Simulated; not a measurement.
Spin gap: PBE against PBE0 for 8 heavy main-group (beyond krypton) species (kcal/mol; each level at its own relaxed geometries; where no basis is named, def2-TZVP with def2 ECPs; DFT functionals carry a dispersion term only where D3 is named).

| species | quantity | PBE | r2SCAN | PBE0 | PBE − PBE0 |
|---|---|---|---|---|---|
| SnI2 | triplet above singlet | 49.4 | 47.0 | 48.1 | +1.3 |
| TeF4 | triplet above singlet | 61.5 | 62.8 | 65.7 | -4.1 |
| PbCl2 | triplet above singlet | 72.7 | 72.7 | 73.9 | -1.2 |
| tetraantimony | triplet above singlet | 33.5 | 31.2 | 32.5 | +1.0 |
| SnCl2 | triplet above singlet | 64.0 | 61.4 | 62.5 | +1.5 |
| GeI2 | triplet above singlet | 45.9 | 42.5 | 43.8 | +2.1 |
| [SnCl3]+ | triplet above singlet | 41.4 | 43.5 | 47.5 | -6.1 |
| SnBr2 | triplet above singlet | 58.1 | 55.9 | 56.8 | +1.3 |

Over these rows PBE lies above PBE0 in 5 and below it in 3. Mean signed difference -0.53 kcal/mol (median +1.13), mean absolute 2.32 kcal/mol. Range: -6.1 ([SnCl3]+) to +2.1 (GeI2); nearest: tetraantimony.

Energies are electronic, between relaxed structures, without zero-point terms. PBE0 is itself an approximate functional, so these are differences between two approximations. How the rows were picked: each rests on the lowest structure that PBE0 found for a species, and only if it has the bonds drawn (isomer and cluster sets apart). 13 such values of this class stand on points that pass the checks (modes over 15 cm⁻¹, clear bonding, no singlet with degenerate open orbitals and, where defined, T1 under 0.022 for singlets or 0.03 for open shells and <S²> within 0.1 of the pure value); species with a large T1 in CCSD(T) are not taken. For 9 of them PBE reaches like points (same bonds, angles within 12°, torsions within 30°, angle sums at three-coordinate atoms within 8°; open shells and d metals also within 0.045 Å and 12 % in the top mode, and no diatomic both longer by over 0.015 Å and stiffer by over 3 % at one level) that pass too; the other 4 are left out, so the spread may be understated. These 8, one a species, are a random draw from those not tabulated elsewhere. Differences are taken before rounding.

Spin–orbit coupling is left out, which matters for heavy atoms.
